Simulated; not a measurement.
The germanium ion Ge2+, configuration [Ne] 3s2 3p5 3d10 4s2 4p1 (not the ground configuration).

Method: Dirac Kohn-Sham, PBE, spin-unpolarised, spherical densities, finite nucleus; open shells fill j = l - 1/2 first; Fermi nuclear charge, rms radius 4.0742 fm; computed with a radial shooting solver on a logarithmic mesh with Libxc functionals.

Energy parts (hartree):
total: -2093.71079
kinetic: 2138.24917
electron-nucleus: -5019.86461
Hartree: 866.24033
exchange-correlation: -78.33567

Orbitals (lengths in bohr, moments of r in powers of bohr; <r^-3> diverges for s and p1/2):
\begin{tabular}{lrrrrr}
orbital & occ. & eigenvalue (hartree) & <r^4> & <r^-3> & <1/r> \\ \hline
1s1/2 & 2 & -404.1051 & 0.00002274 & - & 32.38 \\
2s1/2 & 2 & -51.67579 & 0.004682 & - & 7.152 \\
2p1/2 & 2 & -46.12215 & 0.003285 & - & 7.115 \\
2p3/2 & 4 & -44.94884 & 0.003507 & 960.1 & 6.921 \\
3s1/2 & 2 & -7.37602 & 0.3125 & - & 2.310 \\
3p1/2 & 2 & -5.53408 & 0.3778 & - & 2.188 \\
3p3/2 & 3 & -5.37318 & 0.4024 & 132.8 & 2.142 \\
3d3/2 & 4 & -2.23658 & 0.8412 & 15.43 & 1.850 \\
3d5/2 & 6 & -2.21351 & 0.8623 & 15.01 & 1.838 \\
4s1/2 & 2 & -1.20036 & 23.31 & - & 0.7140 \\
4p1/2 & 1 & -0.83034 & 45.97 & - & 0.6021 \\
4p3/2 & 0 & -0.81680 & 48.33 & 11.25 & 0.5931 \\
5s1/2 & 0 & -0.38624 & 665.7 & - & 0.2997 \\
4d3/2 & 0 & -0.36743 & 299.2 & 0.6620 & 0.3735 \\
4d5/2 & 0 & -0.36646 & 302.2 & 0.6497 & 0.3725 \\
\end{tabular}

The highest occupied level is 4p1/2 at -22.595 eV. The density falls to 0.001 e/bohr^3 at r = 3.60 bohr.

Cost: the calculation behind this needed 0.15 s (wall time) on one thread (processor not recorded).
